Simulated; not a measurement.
`C[BH][Zn][OH]`. Total charge 0; spin multiplicity 1.

Cartesian coordinates in Å:
```
C 0.5361 1.5730 0.2495
B -0.5346 0.5287 -0.1673
Zn -0.2958 -1.5034 -0.0630
O 0.0126 -3.2584 0.0809
H 0.1283 2.5317 0.5821
H 1.3201 1.2411 0.9307
H 1.0363 1.7918 -0.7129
H -1.5482 0.9574 -0.6526
H -0.6549 -3.8618 -0.2474
```

List the harmonic frequencies (cm⁻¹, unscaled) at PBE0-D4/def2-TZVP. (Estimate.)

The calculation gave: 94, 111, 114, 156, 249, 452, 529, 655, 687, 779, 831, 1035, 1115, 1298, 1409, 1468, 2563, 2972, 3079, 3138, 3920.

Is this a minimum?

Yes, all 21 modes are real.

Give the ideal-gas thermochemistry at 298.15 K and 1 bar (rigid rotor, harmonic oscillator; point group C1, symmetry number 1).

Zero-point energy 159.4 kJ/mol; H(298) − E = 180.5 kJ/mol; entropy 344.8 J/(mol·K), of which translation 167.4, rotation 106.1, vibration 71.3; G(298) − E = 77.7 kJ/mol. Modes under 100 cm⁻¹ are hindered rotations or soft bends, so the harmonic entropy is rough.

And at 400, 500, 600, 800 and 1000 K?


```json
{"T (K)": "400", "H − E (kJ/mol)": "191.5", "S (J/mol/K)": "376.5", "G − E (kJ/mol)": "40.9"}
{"T (K)": "500", "H − E (kJ/mol)": "203.7", "S (J/mol/K)": "403.6", "G − E (kJ/mol)": "1.9"}
{"T (K)": "600", "H − E (kJ/mol)": "216.9", "S (J/mol/K)": "427.7", "G − E (kJ/mol)": "-39.7"}
{"T (K)": "800", "H − E (kJ/mol)": "245.9", "S (J/mol/K)": "469.3", "G − E (kJ/mol)": "-129.5"}
{"T (K)": "1000", "H − E (kJ/mol)": "277.3", "S (J/mol/K)": "504.3", "G − E (kJ/mol)": "-227.0"}
```

Wall-clock times of runs on this molecule (9 atoms): PBE0-D4/def2-TZVP relaxation, 25 s; PBE0-D4/def2-TZVP vibrational analysis, 66 s. They ran on 4 threads of Intel Xeon Platinum 8488C. The hosts were shared with other jobs. The program was a development build.
